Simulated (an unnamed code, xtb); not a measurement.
Final energies of In2Cl4, multiplicity 1 in kcal/mol relative to the start "direct bond, ends staggered", each level at its own relaxed geometry (xtb for GFN2-xTB, else the unnamed code in def2-TZVP with def2 ECPs; the unnamed code runs restricted). These are local relaxations, not a global search.

The structure taken as zero, at B3LYP (VWN5)-D3(BJ)/def2-TZVP with def2 ECPs:

```xyz
6

In     0.0000     0.0000    -1.3820
In     0.0000     0.0000     1.3820
Cl     1.9674     0.0000    -2.6485
Cl    -1.9674     0.0000    -2.6485
Cl     0.0000     1.9674     2.6485
Cl     0.0000    -1.9674     2.6485
```
Charge 0, spin multiplicity 1.

Both ends are very flat (a mode under 20 cm⁻¹). The staggered end has only real modes. The planar end, kept from twisting by the symmetry of its C2h start, has one small imaginary mode (12i cm⁻¹ at both levels), so it is best read as the top of the low barrier to rotation about the In–In bond, not as a second minimum.

| start | ends at B3LYP (VWN5)-D3(BJ) as | GFN2-xTB | B3LYP (VWN5)-D3(BJ) |
|---|---|---|---|
| trans-bent | network as at the start; planar, 5 bonds (4 Cl with 1 neighbour, 2 In with 3 neighbours) [Cl][In]([Cl])[In]([Cl])[Cl] (D2h); against the zero: another conformation, Cl–In–In–Cl torsions 0/180° against 90° | 0.7 | 1.0 |
| direct bond, ends staggered | network as at the start; three-dimensional, 5 bonds (4 Cl with 1 neighbour, 2 In with 3 neighbours) [Cl][In]([Cl])[In]([Cl])[Cl] (D2d) | 0.0 | 0.0 |

Spin–orbit coupling is left out, which matters for heavy atoms.

Both structures were run as restricted, closed-shell singlets.
